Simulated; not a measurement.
The gradient vanishes at this geometry of HfF2Cl2.

```xyz
5

Hf    -0.0703    -0.0703     0.1316
Cl     2.3053    -0.1316    -0.1416
Cl    -0.1316     2.3053    -0.1416
F     -1.9972    -0.1063     0.0758
F     -0.1063    -1.9972     0.0758
```
Charge 0, spin multiplicity 1.

Question: Minimum or saddle, according to PBE/def2-TZVP with def2 ECPs, restricted?

Answer: First-order saddle, 148i cm⁻¹. Vibrational wavenumbers (cm⁻¹): 148i, 30, 127, 152, 237, 334 (the lowest ones). The lowest imaginary mode moves mainly F4, F5. Stepping along it and relaxing lowers the energy by 50.6 kcal/mol: the bonds are kept, in a shape that is tetrahedral (that point against this one: Cl–Hf 2.34 against 2.39 Å; sorted bond angles differing by up to 62°), and the point group is then C2v (minimum). Spin–orbit coupling is left out, which matters for heavy atoms.
